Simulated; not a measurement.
Isolated molecules relaxed with PBE0-D4/def2-TZVP; ΔE leaves out vibrations. CCSD(T)/CBS adds triple-zeta CCSD(T) − MP2 to the extrapolated MP2 energy (def2 sets, frozen cores). This one scheme is used for every species. Functionals use def2-TZVPP. HSE06 is defined as in plane-wave codes. One conformer a species, not always the lowest.

Reaction (ligand exchange at the Al–C bond): `N=[C](F)[AlH2]` + `NCN` → `NC[NH][AlH2]` + `N=CF`

Is it downhill or uphill in electronic energy at CCSD(T)/CBS, and by how much? (An estimate is asked.)

The program gave: Downhill: ΔE = -1.02 eV.

What do these levels give: PBE0-D4, HSE06-D4, ωB97X-V, HSE06, CCSD/def2-SVP, HF/def2-TZVPP? (An estimate is asked.)

The program gave: PBE0-D4 -1.01, HSE06-D4 -1.01, ωB97X-V -1.00, HSE06 -0.99, CCSD/def2-SVP -1.13, HF/def2-TZVPP -1.06 eV.

Largest T1 diagnostic among the species: 0.014.

From PBE to PBE0 (25 % exact exchange), in def2-TZVPP and without D4, ΔE moves by −0.03 eV. At CCSD(T), def2-SVP lies −0.11 eV from the extrapolated value and def2-TZVPP −0.03 eV. Leaving LDA and LC-ωPBE aside and taking each functional with its dispersion term where it has one, the values, not all of them listed here, spread over 0.10 eV, from BHLYP-D4 to revPBE-D4. LDA lies −0.10 eV from PBE without D4.

Wall-clock times of runs on species here (5 to 11 atoms): CCSD(T)/def2-SVP single point (4 runs), 0.4 to 4.5 s each; PBE0-D4/def2-TZVP vibrational analysis (4 runs), 18 s to 3.2 min each. They ran on 2 threads of Arm Neoverse V1 or Arm Neoverse V2 (where recorded). Some hosts were shared, and the program was a development build.
